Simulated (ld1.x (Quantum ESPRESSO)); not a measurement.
Plane-wave convergence, TM semilocal potential for Re

| Quantity | Value |
| --- | --- |
| Element | rhenium (Re) |
| Generator | ld1.x (Quantum ESPRESSO) 7.5 |
| Type | norm-conserving Troullier–Martins (semilocal form) |
| Functional | PBEsol |
| Relativity | scalar-relativistic |
| Frozen core | [Xe] 4f14 |
| Valence charge | 7 |
| Reference configuration | 5d5 6s2 6p0 |
| Partial waves | 6p (bound, empty): rc 3.75 bohr; 5d (bound): rc 2.05 bohr; 6s (bound): rc 1.90 bohr |
| Local potential | the s channel |
| Core correction | a·sin(br)/r model core inside 1.45 bohr |

The pseudo-atom Hamiltonian at the reference potential is diagonalised in spherical Bessel functions j_l(qr) that vanish at 20 bohr, with q² up to the cutoff. All-electron valence levels (Ry): 6p -0.0945, 5d -0.3968, 6s -0.4395.

Q: How do the lowest levels (Ry) of each channel move with the cutoff, and are there ghosts?

A:

| cutoff (Ry) | p #1 | d #1 | d #2 | s #1 | Σ f·Δε (mRy) |
| --- | --- | --- | --- | --- | --- |
| 8 | -0.0944 | -0.0682 | 0.0708 | -0.3830 | 1755.9 |
| 15 | -0.0945 | -0.2770 | 0.0650 | -0.4162 | 645.8 |
| 25 | -0.0945 | -0.3844 | 0.0638 | -0.4373 | 66.7 |
| 45 | -0.0945 | -0.3967 | 0.0636 | -0.4384 | 2.5 |
| 60 | -0.0945 | -0.3968 | 0.0636 | -0.4390 | 1.2 |
| 90 | -0.0945 | -0.3968 | 0.0636 | -0.4393 | 0.4 |
| 400 | -0.0945 | -0.3968 | 0.0636 | -0.4395 | 0.0 |

Result: no extra level below or beside the all-electron valence levels (p, d, s tested); the semilocal form is local in each channel, so this says nothing of the separable form that plane-wave codes build from it; 10 mRy is reached at 35 Ry and 1 mRy at 70 Ry.

Cost: the calculation behind this took 1.3 s of wall time on one thread (processor not recorded).
